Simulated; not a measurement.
Geometry optimisation, DFT PBE, scalar-relativistic, plane waves, PAW.

Input:

```yaml
crystal:
  lattice:
    - [7.53, 0.0, 0.0]
    - [-3.765, 6.521171, 0.0]
    - [0.0, 0.0, 13.0]
  atoms:
    - { symbol: B, position: [0.0, 0.0, 0.0769231] }
    - { symbol: "N", position: [0.2222222, 0.1111111, 0.0769231] }
    - { symbol: B, position: [0.0, 0.3333333, 0.0769231] }
    - { symbol: "N", position: [0.2222222, 0.4444444, 0.0769231] }
    - { symbol: B, position: [0.0, 0.6666667, 0.0769231] }
    - { symbol: "N", position: [0.2222222, 0.7777778, 0.0769231] }
    - { symbol: B, position: [0.3333333, 0.0, 0.0769231] }
    - { symbol: "N", position: [0.5555556, 0.1111111, 0.0769231] }
    - { symbol: B, position: [0.3333333, 0.3333333, 0.0769231] }
    - { symbol: "N", position: [0.5555556, 0.4444444, 0.0769231] }
    - { symbol: B, position: [0.3333333, 0.6666667, 0.0769231] }
    - { symbol: "N", position: [0.5555556, 0.7777778, 0.0769231] }
    - { symbol: B, position: [0.6666667, 0.0, 0.0769231] }
    - { symbol: "N", position: [0.8888889, 0.1111111, 0.0769231] }
    - { symbol: B, position: [0.6666667, 0.3333333, 0.0769231] }
    - { symbol: "N", position: [0.8888889, 0.4444444, 0.0769231] }
    - { symbol: B, position: [0.6666667, 0.6666667, 0.0769231] }
    - { symbol: "N", position: [0.8888889, 0.7777778, 0.0769231] }
    - { symbol: Si, position: [0.0144067, 0.0080544, 0.2930769] }
    - { symbol: H, position: [-0.0946248, 0.1130268, 0.2551662] }
    - { symbol: H, position: [-0.0904942, -0.2057629, 0.2551662] }
    - { symbol: H, position: [0.2282236, 0.1170107, 0.2551662] }
    - { symbol: H, position: [0.0144067, 0.0080544, 0.4069231] }
basis:
  ecutwfc: 420.0
kpoints:
  mp_grid: { grid: [2, 2, 1] }
hamiltonian:
  xc: pbe
  pseudopotentials: { kind: paw, paw: { folder: soft_1 } }
scf:
  occupations: { method: fermi_dirac, width: 0.05 }
  lower_state_search: "off"
relax:
  f_tol: 0.03
  max_steps: 60
  adjacent_minimum: "off"
```

Launched with:

```bash
$ dft run input.yaml --threads 1 --pin off --max-ram 3072MiB --backend cpu --events-out ev --progress --plain --runs-dir out
```

Where does it end, and by what steps?

The run converged. The force dipped under the threshold on the way, but the program's further checks kept it going. Limits of this set-up: slab without dipole correction, no dispersion correction for a molecule that may bind weakly. After 10 steps the energy has fallen by 0.822 eV; H22 moved furthest, 1.20 Å.

```json
{"step": "0", "energy less start (eV)": "0.0000", "largest force component (eV/Å)": "1.144", "accepted": "yes"}
{"step": "1", "energy less start (eV)": "-0.4876", "largest force component (eV/Å)": "0.378", "accepted": "yes"}
{"step": "2", "energy less start (eV)": "-0.6664", "largest force component (eV/Å)": "0.302", "accepted": "yes"}
{"step": "3", "energy less start (eV)": "-0.7639", "largest force component (eV/Å)": "0.054", "accepted": "yes"}
{"step": "4", "energy less start (eV)": "-0.8049", "largest force component (eV/Å)": "0.043", "accepted": "yes"}
{"step": "5", "energy less start (eV)": "-0.8141", "largest force component (eV/Å)": "0.066", "accepted": "yes"}
{"step": "6", "energy less start (eV)": "-0.8188", "largest force component (eV/Å)": "0.081", "accepted": "yes"}
{"step": "7", "energy less start (eV)": "-0.8214", "largest force component (eV/Å)": "0.029", "accepted": "yes"}
{"step": "8", "energy less start (eV)": "-0.8214", "largest force component (eV/Å)": "0.029", "accepted": "yes"}
{"step": "9", "energy less start (eV)": "-0.8221", "largest force component (eV/Å)": "0.018", "accepted": "yes"}
{"step": "10", "energy less start (eV)": "-0.8223", "largest force component (eV/Å)": "0.007", "accepted": "yes"}
```

```xyz
23
Lattice="7.5300 0.0000 0.0000 -3.7650 6.5212 0.0000 0.0000 0.0000 13.0000" Properties=species:S:1:pos:R:3
B -0.022 -0.015 0.682
N 1.233 0.710 0.684
B -1.277 2.159 0.684
N -0.022 2.884 0.684
B -2.532 4.333 0.684
N -1.277 5.058 0.684
B 2.488 -0.015 0.684
N 3.743 0.710 0.684
B 1.233 2.159 0.684
N 2.488 2.884 0.684
B -0.022 4.333 0.685
N 1.233 5.058 0.684
B 4.998 -0.015 0.684
N 6.253 0.710 0.683
B 3.743 2.159 0.684
N 4.998 2.884 0.684
B 2.488 4.333 0.684
N 3.743 5.057 0.682
Si 0.158 0.105 4.948
H -1.054 0.801 4.427
H 0.198 -1.290 4.420
H 1.381 0.838 4.508
H 0.109 0.071 6.439
```

Time of the run: 41 s on 1 thread of Intel(R) Xeon(R) 6975P-C (Granite Rapids), with other jobs on the host, peak memory 0.78 GiB.
